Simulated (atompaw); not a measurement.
## Pseudopotential generation for plutonium (Pu): PAW (atompaw), PBE, scalar-relativistic.

atompaw 4.2.0.5 was run on this input:

```
Pu 94
GGA-PBE scalarrelativistic loggrid 2001 logderivrange -4 5 226
7 7 6 5 0 0
7 0 1.75
7 1 0.25
6 2 0
5 3 6
0 0 0
c
c
c
c
c
c
v
c
c
c
c
v
v
c
c
c
v
c
v
3
3.00 2.45 2.35 1.80
y
3.2
n
n
y
0.45
n
y
2.75
n
custom rrkj gramschmidtortho gaussian
bessel
3.00
3.00
1.90
3.00
3.00
3.00
3.00
3.00
PWSCFOUT
UPFDX 0.0125d0 UPFXMIN -7.d0 UPFZMESH 94.d0
END
```

Command:

```bash
atompaw < Pu.input > Pu.log
```

Resulting log (summary file):

```
[... start of the log left out ...]
         rc =    3.0127401460094938
        irc =         1529
   rc_shape =    2.4629779144297053
    rc_vloc =    2.3624181313475194
    rc_core =    1.8016970478305594
   Vloc: truncated form - Vps(r)=A.sin(qr)/r for r<rc
   Projector type: RRKJ pseudization + Gram-Schmidt ortho.
   Gaussian compensation charge shape with gausstol =   1.0000E-04

 Number of basis functions     8
 No.   n  nodes  l      Energy         Cp coeff         Occ
  1    7    6    0   -0.3020411E+00  0.1000000E+01  0.1750000E+01
  2  999    7    0    0.3200000E+01  0.2836643E+00  0.0000000E+00
  3    6    4    1   -0.1675129E+01  0.1000000E+01  0.6000000E+01
  4    7    5    1   -0.8553877E-01  0.9199691E+00  0.2500000E+00
  5    6    3    2   -0.1188972E+00  0.1000000E+01  0.0000000E+00
  6  999    4    2    0.4500000E+00 -0.5165554E-01  0.0000000E+00
  7    5    1    3   -0.1740929E+00  0.1000000E+01  0.6000000E+01
  8  999    2    3    0.2750000E+01  0.5701178E-02  0.0000000E+00

 Eigenvalues of overlap operator (in the basis of projectors):
    1       -1.23236661E-01
    2        1.28226393E-01
    3        1.40221614E-01
    4        1.65161401E+00
    5        5.11624234E+00
    6        1.14149348E+01
    7        2.33621970E+01
    8        1.13019819E+03

The overlap operator has at least one negative eigenvalue!
It might be not positive definite...
Program is stopping.
This probably means that your projectors are too similar
or that your PAW basis is incomplete.
Advice: try to change your input parameters (f.i. : reference energies).
```

The run stopped because the overlap operator built from these waves and projectors is not positive definite.

The run took about 21 s on one core of a shared server CPU.
